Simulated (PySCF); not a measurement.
C₃H₇ClSi, SMILES Cl[SiH2]C1CC1. Heavy atoms are numbered as in [Cl:1][SiH2:2][CH:3]1[CH2:4][CH2:5]1. Hydrogens are named by the atom that carries them.

Coordinates come from a PBE-D3(BJ)/def2-SVP optimisation. This is a generated structure with no PubChem entry under its InChIKey; it may be hypothetical. The values are those of a single conformer.

All values below come from PBE/def2-TZVP (PySCF).

ESP charges are fitted to the potential on shells at 1.4 to 2.0 van der Waals radii. Atomic charges (e), one atom of each kind:

```csv
atom,ESP fit,IAO,meta-Löwdin
Cl1,___,-0.32,-0.30
Si2 (SiH2),___,0.77,0.64
C3 (CH),-0.09,-0.43,-0.35
C4 (CH2),-0.33,-0.28,-0.22
H on Si2,0.04,-0.12,-0.09
H on C3,0.16,0.16,0.13
H on C4,___,0.16,0.13
```

### Question
What belongs in the gaps? (Estimate from the structure and the level; the computed values follow.)

### Answer

- Cl1, ESP fit: -0.12
- Si2 (SiH2), ESP fit: -0.01
- H on C4, ESP fit: 0.16

Computed Mayer and Wiberg (Löwdin basis) orders of the bonds:
| bond | Mayer | Wiberg |
|---|---|---|
| Cl1–Si2 | 1.15 | 1.80 |
| Si2–C3 | 1.02 | 1.15 |
| C3–C4 | 0.93 | 1.22 |
| C3–C5 | 0.94 | 1.23 |
| C4–C5 | 1.01 | 1.30 |
